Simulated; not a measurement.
All-electron atom: the thorium ion Th11+ in [Xe] 4f14 5d10 6s1.

All-electron calculation, scalar-relativistic Kohn-Sham, PBE, spin-polarised, spherical densities, finite nucleus; open shells are filled with parallel spins first (spin-orbit coupling, left out, can overturn this in heavy ions); Fermi nuclear charge, rms radius 5.7848 fm. Program: a radial shooting solver on a logarithmic mesh with Libxc functionals.

Energy parts (hartree):
part                       energy
total                 -26404.4057
kinetic                30746.8181
electron-nucleus      -66120.6060
Hartree                 9417.6717
exchange-correlation    -448.2896

Orbitals (lengths in bohr, moments of r in powers of bohr):
| orbital | occ. | eigenvalue (hartree) | <r^4> | <r> |
|---|---|---|---|---|
| 1s up | 1 | -4044.763 | 2.202e-07 | 0.01410 |
| 1s down | 1 | -4044.760 | 2.202e-07 | 0.01410 |
| 2s up | 1 | -754.6747 | 0.00003047 | 0.05923 |
| 2s down | 1 | -754.6730 | 0.00003047 | 0.05923 |
| 2p up | 3 | -632.9302 | 0.00002714 | 0.05486 |
| 2p down | 3 | -632.9286 | 0.00002714 | 0.05486 |
| 3s up | 1 | -193.3071 | 0.001077 | 0.1528 |
| 3s down | 1 | -193.3052 | 0.001077 | 0.1528 |
| 3p up | 3 | -159.2910 | 0.001264 | 0.1565 |
| 3p down | 3 | -159.2892 | 0.001264 | 0.1565 |
| 3d up | 5 | -128.6681 | 0.0009737 | 0.1422 |
| 3d down | 5 | -128.6663 | 0.0009737 | 0.1422 |
| 4s up | 1 | -52.71422 | 0.02204 | 0.3317 |
| 4s down | 1 | -52.71134 | 0.02204 | 0.3317 |
| 4p up | 3 | -41.57998 | 0.03029 | 0.3563 |
| 4p down | 3 | -41.57677 | 0.03029 | 0.3562 |
| 4d up | 5 | -29.99901 | 0.03842 | 0.3703 |
| 4d down | 5 | -29.99538 | 0.03841 | 0.3703 |
| 4f up | 7 | -17.60287 | 0.04623 | 0.3694 |
| 4f down | 7 | -17.59911 | 0.04620 | 0.3694 |
| 5s up | 1 | -15.79308 | 0.4054 | 0.6946 |
| 5s down | 1 | -15.78535 | 0.4042 | 0.6943 |
| 5p up | 3 | -12.36901 | 0.6504 | 0.7780 |
| 5p down | 3 | -12.35829 | 0.6463 | 0.7770 |
| 5d up | 5 | -8.63725 | 1.241 | 0.9032 |
| 5d down | 5 | -8.61755 | 1.226 | 0.9007 |
| 6s up | 1 | -6.53552 | 6.101 | 1.385 |
| 6s down | 0 | -6.48286 | 6.085 | 1.384 |

The highest occupied level is 6s up at -177.84 eV. Summed over all electrons, <r^2> = 21.86 bohr^2, which gives a Langevin (diamagnetic) susceptibility term of -17.3 x 10^-6 cm^3/mol. Spin moment in Bohr magnetons: 1. The density falls to 0.001 e/bohr^3 at r = 2.41 bohr.

Timing: the run behind this took 0.41 s of wall time on one thread (processor not recorded).
